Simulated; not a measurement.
Method: PBE-D3(BJ)/def2-SVP. No frequencies were computed at this level.

Input:
```yaml
crystal:
  periodic: [false, false, false]
  atoms:
    - { symbol: Ge, position_ang: [-0.000039, -0.000007, -0.00004] }
    - { symbol: Ge, position_ang: [-1.466078, -1.466063, 1.466069] }
    - { symbol: Ge, position_ang: [-1.466091, 1.466095, -1.466086] }
    - { symbol: Ge, position_ang: [1.466057, -1.466086, -1.466073] }
    - { symbol: Ge, position_ang: [1.466054, 1.466039, 1.466026] }
    - { symbol: Ge, position_ang: [-2.858072, -2.858004, -0.042632] }
    - { symbol: Ge, position_ang: [-2.858064, -0.042609, -2.858062] }
    - { symbol: Ge, position_ang: [-2.858064, 0.0426, 2.858047] }
    - { symbol: Ge, position_ang: [-2.858008, 2.857991, 0.042618] }
    - { symbol: Ge, position_ang: [-0.042643, -2.85805, -2.858092] }
    - { symbol: Ge, position_ang: [0.042551, -2.858031, 2.858039] }
    - { symbol: Ge, position_ang: [0.042586, 2.857998, -2.858071] }
    - { symbol: Ge, position_ang: [-0.042552, 2.858069, 2.85807] }
    - { symbol: Ge, position_ang: [2.857981, -2.858025, 0.042587] }
    - { symbol: Ge, position_ang: [2.858012, 0.042565, -2.858101] }
    - { symbol: Ge, position_ang: [2.858065, -0.042566, 2.85806] }
    - { symbol: Ge, position_ang: [2.858051, 2.858025, -0.042626] }
    - { symbol: Ge, position_ang: [-4.239666, -1.536535, -1.53657] }
    - { symbol: Ge, position_ang: [-4.239663, 1.536654, 1.536556] }
    - { symbol: Ge, position_ang: [-1.5366, -4.239634, -1.536547] }
    - { symbol: Ge, position_ang: [-1.536697, -1.536635, -4.239652] }
    - { symbol: Ge, position_ang: [-1.53669, 1.536659, 4.239649] }
    - { symbol: Ge, position_ang: [-1.536634, 4.239668, 1.536505] }
    - { symbol: Ge, position_ang: [1.536583, -4.239686, 1.536587] }
    - { symbol: Ge, position_ang: [1.536645, -1.536738, 4.239659] }
    - { symbol: Ge, position_ang: [1.536628, 1.536692, -4.239692] }
    - { symbol: Ge, position_ang: [1.536536, 4.239647, -1.536662] }
    - { symbol: Ge, position_ang: [4.239652, -1.536679, 1.536534] }
    - { symbol: Ge, position_ang: [4.23964, 1.536537, -1.53664] }
    - { symbol: H, position_ang: [-3.762588, -3.762567, 0.80886] }
    - { symbol: H, position_ang: [-3.762625, 0.808881, -3.762567] }
    - { symbol: H, position_ang: [-3.762608, -0.808839, 3.76262] }
    - { symbol: H, position_ang: [-3.762552, 3.762612, -0.808792] }
    - { symbol: H, position_ang: [0.808846, -3.762645, -3.762566] }
    - { symbol: H, position_ang: [-0.808848, -3.762622, 3.762609] }
    - { symbol: H, position_ang: [-0.808831, 3.762637, -3.762576] }
    - { symbol: H, position_ang: [0.808915, 3.76264, 3.76259] }
    - { symbol: H, position_ang: [3.762572, -3.76261, -0.808811] }
    - { symbol: H, position_ang: [3.762625, -0.808892, -3.762589] }
    - { symbol: H, position_ang: [3.762659, 0.808865, 3.76259] }
    - { symbol: H, position_ang: [3.762617, 3.762577, 0.808825] }
    - { symbol: H, position_ang: [-4.950099, -2.488574, -2.488555] }
    - { symbol: H, position_ang: [-5.410013, -0.852625, -0.852616] }
    - { symbol: H, position_ang: [-5.409971, 0.85264, 0.852681] }
    - { symbol: H, position_ang: [-4.950076, 2.488602, 2.488646] }
    - { symbol: H, position_ang: [-2.488609, -4.950068, -2.488556] }
    - { symbol: H, position_ang: [-0.852677, -5.410012, -0.852637] }
    - { symbol: H, position_ang: [-2.488818, -2.488805, -4.949736] }
    - { symbol: H, position_ang: [-0.852881, -0.852891, -5.410113] }
    - { symbol: H, position_ang: [-2.488756, 2.488848, 4.949767] }
    - { symbol: H, position_ang: [-0.852834, 0.852915, 5.410076] }
    - { symbol: H, position_ang: [-2.488503, 4.950114, 2.488639] }
    - { symbol: H, position_ang: [-0.852563, 5.409989, 0.852683] }
    - { symbol: H, position_ang: [0.852603, -5.409972, 0.852645] }
    - { symbol: H, position_ang: [2.48858, -4.950123, 2.488601] }
    - { symbol: H, position_ang: [0.852917, -0.85284, 5.410055] }
    - { symbol: H, position_ang: [2.488859, -2.488782, 4.949772] }
    - { symbol: H, position_ang: [0.85287, 0.852832, -5.410095] }
    - { symbol: H, position_ang: [2.48884, 2.488766, -4.949783] }
    - { symbol: H, position_ang: [0.852705, 5.409978, -0.852616] }
    - { symbol: H, position_ang: [2.488653, 4.950081, -2.488558] }
    - { symbol: H, position_ang: [4.950101, -2.488583, 2.48863] }
    - { symbol: H, position_ang: [5.409947, -0.852638, 0.852664] }
    - { symbol: H, position_ang: [5.409967, 0.852639, -0.852654] }
    - { symbol: H, position_ang: [4.950094, 2.48858, -2.488594] }
basis:
  gaussian: { orbitals: def2-svp }
hamiltonian:
  xc: pbe
  dispersion: d3bj
relax:
  max_steps: 150
  f_tol: 0.02
scf:
  lower_state_search: "off"
```

Output:

```
Functional definition: PBE
these checks for a lower state are left out or cut short: stability, starts, cluster_reference, orbital_swaps, neighbouring_geometries, increment
12267 factors; their error is unknown
0.83 GiB of the device are held for the grids
49.88 GiB of device memory are held for the factors and their scratch space
mean field evaluation 1: about -1639167.5893 eV, gradient 1.0e2 eV
mean field evaluation 2: about -1639156.0688 eV, gradient 1.3e2 eV
mean field evaluation 4: about -1639179.7084 eV, gradient 9.8e0 eV
mean field evaluation 8: about -1639179.8501 eV, gradient 1.0e0 eV
mean field evaluation 16: about -1639178.9279 eV, gradient 2.0e-3 eV
mean field -1639178.92794239 eV, -60238.7145264995 hartree, gradient 2.2e-6 eV, S^2 0.000000; 0 other end points of the search recorded, 0 dependent functions left out
reference -1639178.92805388 eV, -60238.7145305969 hartree; 482, 482 occupied and 626, 626 virtual orbitals, 12267 factors
relax step   1: F+E_penalty+E_count = -1639183.75799108 eV  Δ(F+E_penalty+E_count) = +0.000e0 eV  max|allowed force component| = 4.875e-1 eV/Å  Δτ_max = 0.0000 Å  (21 SCF iters, accepted)
these checks for a lower state are left out or cut short: stability, starts, cluster_reference, orbital_swaps, neighbouring_geometries, increment
12267 factors; their error is unknown
0.85 GiB of the device are held for the grids
50.09 GiB of device memory are held for the factors and their scratch space
mean field -1639179.41358301 eV, -60238.7323734632 hartree, gradient 5.4e-6 eV, S^2 0.000000; 0 other end points of the search recorded, 0 dependent functions left out
reference -1639179.41369173 eV, -60238.7323774588 hartree; 482, 482 occupied and 626, 626 virtual orbitals, 12267 factors
relax step   2: F+E_penalty+E_count = -1639184.34529822 eV  Δ(F+E_penalty+E_count) = -5.873e-1 eV  max|allowed force component| = 2.365e-1 eV/Å  Δτ_max = 0.1962 Å  (21 SCF iters, accepted)
these checks for a lower state are left out or cut short: stability, starts, cluster_reference, orbital_swaps, neighbouring_geometries, increment
12267 factors; their error is unknown
0.84 GiB of the device are held for the grids
50.04 GiB of device memory are held for the factors and their scratch space
mean field evaluation 32: about -1639180.6273 eV, gradient 1.6e1 eV
mean field -1639179.63718468 eV, -60238.7405906731 hartree, gradient 2.7e-6 eV, S^2 0.000000; 0 other end points of the search recorded, 0 dependent functions left out
reference -1639179.63729437 eV, -60238.7405947042 hartree; 482, 482 occupied and 626, 626 virtual orbitals, 12267 factors
relax step   3: F+E_penalty+E_count = -1639184.51230188 eV  Δ(F+E_penalty+E_count) = -1.670e-1 eV  max|allowed force component| = 4.037e-2 eV/Å  Δτ_max = 0.0826 Å  (21 SCF iters, accepted)
these checks for a lower state are left out or cut short: stability, starts, cluster_reference, orbital_swaps, neighbouring_geometries, increment
12267 factors; their error is unknown
0.84 GiB of the device are held for the grids
50.05 GiB of device memory are held for the factors and their scratch space
mean field -1639179.63935974 eV, -60238.7406706051 hartree, gradient 4.4e-6 eV, S^2 0.000000; 0 other end points of the search recorded, 0 dependent functions left out
reference -1639179.63946927 eV, -60238.7406746301 hartree; 482, 482 occupied and 626, 626 virtual orbitals, 12267 factors
relax step   4: F+E_penalty+E_count = -1639184.51943643 eV  Δ(F+E_penalty+E_count) = -7.135e-3 eV  max|allowed force component| = 2.342e-2 eV/Å  Δτ_max = 0.0180 Å  (21 SCF iters, accepted)
these checks for a lower state are left out or cut short: stability, starts, cluster_reference, orbital_swaps, neighbouring_geometries, increment
12267 factors; their error is unknown
0.84 GiB of the device are held for the grids
50.05 GiB of device memory are held for the factors and their scratch space
mean field -1639179.63746546 eV, -60238.7406009917 hartree, gradient 4.3e-6 eV, S^2 0.000000; 0 other end points of the search recorded, 0 dependent functions left out
reference -1639179.63757487 eV, -60238.7406050122 hartree; 482, 482 occupied and 626, 626 virtual orbitals, 12267 factors
relax step   5: F+E_penalty+E_count = -1639184.52120984 eV  Δ(F+E_penalty+E_count) = -1.773e-3 eV  max|allowed force component| = 7.036e-3 eV/Å  Δτ_max = 0.0131 Å  (21 SCF iters, accepted)
Total energy: -1639184.52131925 eV, -60238.9200793079 hartree
Atom 0 at     0.000005     0.000001     0.000006 Å, force    -0.000006    -0.000001    -0.000006 eV/Å
Atom 1 at    -1.421969    -1.421956     1.421972 Å, force     0.007031     0.007029    -0.007028 eV/Å
Atom 2 at    -1.421962     1.421970    -1.421956 Å, force     0.007026    -0.007025     0.007024 eV/Å
Atom 3 at     1.421958    -1.421977    -1.421962 Å, force    -0.007029     0.007029     0.007028 eV/Å
Atom 4 at     1.421986     1.421965     1.421960 Å, force    -0.007036    -0.007036    -0.007035 eV/Å
Atom 5 at    -2.837314    -2.837283    -0.009519 Å, force    -0.002607    -0.002606    -0.001262 eV/Å
Atom 6 at    -2.837301    -0.009513    -2.837292 Å, force    -0.002618    -0.001263    -0.002611 eV/Å
Atom 7 at    -2.837285     0.009545     2.837313 Å, force    -0.002622     0.001259     0.002608 eV/Å
Atom 8 at    -2.837287     2.837315     0.009537 Å, force    -0.002600     0.002597     0.001265 eV/Å
Atom 9 at    -0.009545    -2.837299    -2.837295 Å, force    -0.001261    -0.002619    -0.002612 eV/Å
Atom 10 at     0.009517    -2.837292     2.837309 Å, force     0.001261    -0.002617     0.002603 eV/Å
Atom 11 at     0.009524     2.837291    -2.837307 Å, force     0.001264     0.002611    -0.002605 eV/Å
Atom 12 at    -0.009500     2.837299     2.837297 Å, force    -0.001256     0.002624     0.002613 eV/Å
Atom 13 at     2.837288    -2.837317     0.009530 Å, force     0.002597    -0.002603     0.001262 eV/Å
Atom 14 at     2.837284     0.009506    -2.837312 Å, force     0.002615     0.001259    -0.002613 eV/Å
Atom 15 at     2.837307    -0.009539     2.837293 Å, force     0.002622    -0.001255     0.002614 eV/Å
Atom 16 at     2.837315     2.837286    -0.009553 Å, force     0.002607     0.002612    -0.001257 eV/Å
Atom 17 at    -4.252776    -1.522228    -1.522242 Å, force    -0.001360    -0.000053    -0.000050 eV/Å
Atom 18 at    -4.252751     1.522274     1.522270 Å, force    -0.001360     0.000050     0.000055 eV/Å
Atom 19 at    -1.522276    -4.252757    -1.522246 Å, force    -0.000053    -0.001361    -0.000050 eV/Å
Atom 20 at    -1.522281    -1.522261    -4.252756 Å, force    -0.000057    -0.000057    -0.001356 eV/Å
Atom 21 at    -1.522236     1.522275     4.252770 Å, force    -0.000058     0.000060     0.001353 eV/Å
Atom 22 at    -1.522222     4.252773     1.522254 Å, force    -0.000048     0.001360     0.000056 eV/Å
Atom 23 at     1.522230    -4.252769     1.522260 Å, force     0.000053    -0.001361     0.000052 eV/Å
Atom 24 at     1.522264    -1.522262     4.252764 Å, force     0.000064    -0.000055     0.001352 eV/Å
Atom 25 at     1.522250     1.522246    -4.252771 Å, force     0.000061     0.000054    -0.001356 eV/Å
Atom 26 at     1.522262     4.252754    -1.522273 Å, force     0.000058     0.001360    -0.000046 eV/Å
Atom 27 at     4.252765    -1.522270     1.522244 Å, force     0.001357    -0.000050     0.000058 eV/Å
Atom 28 at     4.252769     1.522223    -1.522277 Å, force     0.001356     0.000056    -0.000051 eV/Å
Atom 29 at    -3.734584    -3.734544     0.901940 Å, force     0.001253     0.001252     0.000888 eV/Å
Atom 30 at    -3.734560     0.901952    -3.734557 Å, force     0.001247     0.000887     0.001251 eV/Å
Atom 31 at    -3.734554    -0.901908     3.734582 Å, force     0.001250    -0.000887    -0.001249 eV/Å
Atom 32 at    -3.734552     3.734583    -0.901920 Å, force     0.001251    -0.001249    -0.000888 eV/Å
Atom 33 at     0.901907    -3.734568    -3.734563 Å, force     0.000886     0.001247     0.001252 eV/Å
Atom 34 at    -0.901946    -3.734551     3.734577 Å, force    -0.000886     0.001248    -0.001247 eV/Å
Atom 35 at    -0.901939     3.734553    -3.734572 Å, force    -0.000886    -0.001244     0.001250 eV/Å
Atom 36 at     0.901963     3.734565     3.734559 Å, force     0.000887    -0.001250    -0.001251 eV/Å
Atom 37 at     3.734542    -3.734596    -0.901928 Å, force    -0.001249     0.001253    -0.000888 eV/Å
Atom 38 at     3.734534    -0.901960    -3.734586 Å, force    -0.001244    -0.000887     0.001254 eV/Å
Atom 39 at     3.734580     0.901912     3.734559 Å, force    -0.001249     0.000887    -0.001253 eV/Å
Atom 40 at     3.734591     3.734556     0.901893 Å, force    -0.001252    -0.001256     0.000889 eV/Å
Atom 41 at    -4.922846    -2.518339    -2.518346 Å, force    -0.000283     0.000248     0.000242 eV/Å
Atom 42 at    -5.383090    -0.769118    -0.769141 Å, force     0.000940    -0.000086    -0.000080 eV/Å
Atom 43 at    -5.383074     0.769170     0.769176 Å, force     0.000938     0.000088     0.000079 eV/Å
Atom 44 at    -4.922808     2.518389     2.518378 Å, force    -0.000282    -0.000247    -0.000244 eV/Å
Atom 45 at    -2.518395    -4.922812    -2.518351 Å, force     0.000247    -0.000283     0.000242 eV/Å
Atom 46 at    -0.769179    -5.383082    -0.769148 Å, force    -0.000087     0.000941    -0.000081 eV/Å
Atom 47 at    -2.518422    -2.518392    -4.922741 Å, force     0.000251     0.000252    -0.000314 eV/Å
Atom 48 at    -0.769217    -0.769204    -5.383132 Å, force    -0.000075    -0.000075     0.000960 eV/Å
Atom 49 at    -2.518359     2.518415     4.922768 Å, force     0.000250    -0.000252     0.000313 eV/Å
Atom 50 at    -0.769169     0.769207     5.383136 Å, force    -0.000076     0.000075    -0.000958 eV/Å
Atom 51 at    -2.518322     4.922846     2.518366 Å, force     0.000246     0.000282    -0.000244 eV/Å
Atom 52 at    -0.769111     5.383085     0.769151 Å, force    -0.000089    -0.000939     0.000079 eV/Å
Atom 53 at     0.769114    -5.383080     0.769160 Å, force     0.000087     0.000938     0.000081 eV/Å
Atom 54 at     2.518337    -4.922842     2.518365 Å, force    -0.000248    -0.000282    -0.000243 eV/Å
Atom 55 at     0.769207    -0.769183     5.383130 Å, force     0.000074    -0.000077    -0.000957 eV/Å
Atom 56 at     2.518392    -2.518396     4.922763 Å, force    -0.000252     0.000250     0.000312 eV/Å
Atom 57 at     0.769178     0.769179    -5.383135 Å, force     0.000074     0.000077     0.000958 eV/Å
Atom 58 at     2.518385     2.518371    -4.922773 Å, force    -0.000253    -0.000251    -0.000313 eV/Å
Atom 59 at     0.769170     5.383076    -0.769166 Å, force     0.000085    -0.000939    -0.000083 eV/Å
Atom 60 at     2.518373     4.922812    -2.518384 Å, force    -0.000249     0.000282     0.000241 eV/Å
Atom 61 at     4.922833    -2.518378     2.518351 Å, force     0.000282     0.000246    -0.000243 eV/Å
Atom 62 at     5.383079    -0.769166     0.769137 Å, force    -0.000937    -0.000089     0.000079 eV/Å
Atom 63 at     5.383083     0.769113    -0.769176 Å, force    -0.000938     0.000086    -0.000081 eV/Å
Atom 64 at     4.922837     2.518328    -2.518387 Å, force     0.000282    -0.000248     0.000241 eV/Å
Dipole moment:     0.000003     0.000000     0.000002 e Å
Checks for a lower state left out: stability, starts, cluster_reference, orbital_swaps, neighbouring_geometries, increment
```
